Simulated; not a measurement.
All-electron atom: Si IV in [Ne] 3s1.

Method: scalar-relativistic Kohn-Sham, PBE, spin-polarised, spherical densities, finite nucleus; open shells are filled with parallel spins first; Fermi nuclear charge, rms radius 3.1224 fm; computed with a radial shooting solver on a logarithmic mesh with Libxc functionals.

Energy parts (Ry):
total: -575.47032
kinetic: 577.03317
electron-nucleus: -1344.79034
Hartree: 231.93003
exchange-correlation: -39.64319

Orbitals (lengths in bohr, moments of r in powers of bohr; r(90%) holds 90 % of the orbital's charge):
| orbital | occ. | eigenvalue (Ry) | r(90%) | <1/r> | <r^4> | <r^2> |
|---|---|---|---|---|---|---|
| 1s up | 1 | -134.0338 | 0.199 | 13.64 | 0.0007203 | 0.01667 |
| 1s down | 1 | -134.0208 | 0.199 | 13.64 | 0.0007203 | 0.01667 |
| 2s up | 1 | -12.93400 | 0.892 | 2.586 | 0.2709 | 0.3831 |
| 2s down | 1 | -12.90989 | 0.890 | 2.588 | 0.2683 | 0.3819 |
| 2p up | 3 | -9.70995 | 0.898 | 2.470 | 0.2870 | 0.3602 |
| 2p down | 3 | -9.68597 | 0.895 | 2.473 | 0.2819 | 0.3580 |
| 3s up | 1 | -2.96948 | 2.72 | 0.7460 | 22.92 | 3.855 |
| 3p up | 0 | -2.32543 | 3.06 | 0.6625 | 36.24 | 4.781 |
| 3d up | 0 | -1.50344 | 3.75 | 0.4913 | 80.73 | 6.915 |

The highest occupied level is 3s up at -40.402 eV. Summed over all electrons, <r^2> = 6.808 bohr^2, which gives a Langevin (diamagnetic) susceptibility term of -5.39 x 10^-6 cm^3/mol. Spin moment in Bohr magnetons: 1.

The calculation behind this needed 0.12 s on one thread (processor not recorded).
